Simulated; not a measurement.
Molecule: MgO, charge 0, multiplicity 1. 
Structure (B3LYP-D3(BJ)/def2-TZVP minimum search):
```xyz
2

Mg     0.0000     0.0000    -0.6958
O      0.0000     0.0000     1.0436
```
Charge 0, spin multiplicity 1.

Wanted: vertical ionisation energy (to the doublet state of charge +1; each state is the SCF solution reached for its spin; for the singlet the Hartree-Fock reference is unstable and T1 is 0.049), in eV. Valence correlation only, unless marked. UHF or UKS for open shells. Spin-orbit coupling is left out. No relativistic terms. 

| level | program | vertical ionisation energy (eV) |
|---|---|---|
| SVWN5/def2-TZVPD | unnamed code | … |
| PBE/def2-TZVPD | unnamed code | 8.14 |
| r2SCAN/def2-TZVPD | unnamed code | 7.65 |
| B3LYP/def2-TZVPD | unnamed code | 7.85 |
| PBE0/def2-TZVPD | unnamed code | 7.53 |
| BHLYP/def2-TZVPD | unnamed code | 7.02 |
| CAM-B3LYP/def2-TZVPD | unnamed code | 7.65 |
| wB97M-V/def2-TZVPD | unnamed code | … |
| wB97X-V/def2-TZVPD | unnamed code | … |
| CCSD/def2-SVPD | unnamed code | … |
| CCSD/def2-TZVPPD | unnamed code | 7.41 |
| CCSD/def2-QZVPPD | unnamed code | 7.41 |

Question: What belongs in the gaps?

Answer: 
- SVWN5/def2-TZVPD, vertical ionisation energy (eV): 8.53
- wB97M-V/def2-TZVPD, vertical ionisation energy (eV): 7.50
- wB97X-V/def2-TZVPD, vertical ionisation energy (eV): 7.39
- CCSD/def2-SVPD, vertical ionisation energy (eV): 7.42
